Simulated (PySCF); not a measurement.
Ga(F)2(OMe) (CH3F2GaO), SMILES C[O][Ga]([F])[F]. Atoms are numbered in the order given.

```xyz
8

Ga     0.0197    -0.3685     0.0000
F      0.9490    -1.8322     0.0000
F     -1.7178    -0.5016     0.0000
O      0.7918     1.2051     0.0000
C      0.0600     2.4182     0.0000
H      0.3240     3.0092    -0.8931
H      0.3240     3.0092     0.8931
H     -1.0331     2.2605     0.0000
```

Geometry: ωB97X-D3(BJ)/def2-SVP. The values are those of a single conformer.

Two levels are set side by side: PBE/pcSseg-1 (PySCF) and B3LYP/pcSseg-1 (PySCF). GIAO shifts against CFCl3 (¹⁹F), H2O (¹⁷O), TMS (¹H), TMS (¹³C) at the same level; non-relativistic, no solvent, atoms listed together averaged. Differences are taken from unrounded values.

| quantity | B3LYP |
|---|---|
| δ(¹⁹F) of F2, F3 (ppm) | -201.9 |
| δ(¹⁷O) of O4 (ppm) | 48.2 |
| δ(¹³C) of C5 (ppm) | 61.8 |

Q: What does PBE give, and how far is it from B3LYP? (Estimate from the structure and the level; the computed values follow.)

A: 
| quantity | PBE | PBE minus B3LYP |
|---|---|---|
| δ(¹⁹F) of F2, F3 (ppm) | -208.6 | -6.7 |
| δ(¹⁷O) of O4 (ppm) | 64.8 | 16.6 |
| δ(¹³C) of C5 (ppm) | 62.8 | 1.0 |

Rough cost on one machine, each run with all the roots and properties that it gave: B3LYP against PBE within a factor of 2.
